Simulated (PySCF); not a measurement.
PySCF was given this input:
```python
from pyscf import gto, scf, dft

mol = gto.M(
    atom='''
C    -0.00000000   -0.00000000   -1.17524834
Cl    0.00000000    0.00000000    0.41479353
''',
    basis='def2-svp',
    spin=1,
    verbose=4,
)

mf = dft.UKS(mol)
mf.xc = 'blyp'
mf.disp = 'd4'
mf.kernel()
```

Question: Predict the <S^2> from BLYP-D4/def2-SVP in PySCF.

Answer: 0.752

Question: What Mulliken (on the basis functions themselves) charges in atom order does BLYP-D4/def2-SVP give?

Answer: C1 -0.14, Cl2 0.14

Question: Predict the dipole moment from BLYP-D4/def2-SVP.

Answer: 2.13 D

These values belong to the state on which the SCF converged, which isn't shown to be the lowest.
